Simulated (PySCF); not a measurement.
Planning a geometry optimisation on `C#CC1=CC=CC12CCC2`.

Method: PBE0-D3(BJ)/def2-SVP geometry optimisation, gas phase (PySCF 2.14.0). Work: geometry optimisation from a GFN2-xTB start, density fitting. The input is one job of a driver script: a line of settings, then coordinates in Å.

Input:
```
{"job": {"xc": "PBE0", "basis": "def2-SVP", "d3": "d3bj", "grid": 2, "kind": "geom"}, "charge": 0, "multiplicity": 1}
C      2.750116     1.690972     0.608462
C      2.067865     0.713838     0.443475
C      1.219164    -0.382864     0.260268
C      1.549742    -1.682530     0.092891
C      0.342293    -2.460568    -0.054634
C     -0.723073    -1.650270     0.018229
C     -0.277240    -0.241940     0.227336
C     -0.879266     0.811514    -0.736991
C     -1.761178     1.349221     0.395776
C     -0.957333     0.512750     1.397783
H      3.371474     2.523843     0.751100
H      2.544841    -2.089875     0.070215
H      0.334283    -3.526637    -0.198797
H     -1.759907    -1.923129    -0.053251
H     -1.395671     0.400371    -1.601513
H     -0.128263     1.525157    -1.069752
H     -2.798380     1.031051     0.313431
H     -1.733684     2.426126     0.547421
H     -0.239889     1.099247     1.967833
H     -1.531044    -0.115598     2.075260
```

Hardware: Intel Xeon 6975P-C, one thread, shared host with 192 logical CPUs at a one-minute load of 84. PySCF's memory limit was set to 1600 MB.

Question: How large is the basis?

Answer: 190 functions.

Question: How long does the run take?

Answer: About 2.3 min. The run took 9 energy-and-gradient evaluations and 67 SCF cycles, 15 s an evaluation on average.

Question: How much memory does it need at the peak?

Answer: About 0.85 GiB. Peak memory is the resident size of the whole Python process, interpreter and libraries included.

Other jobs ran on the host; a repeat could differ by tens of per cent or more.

The run converged: final energy -386.23493 Eh after 8 steps; dipole 0.88 D.
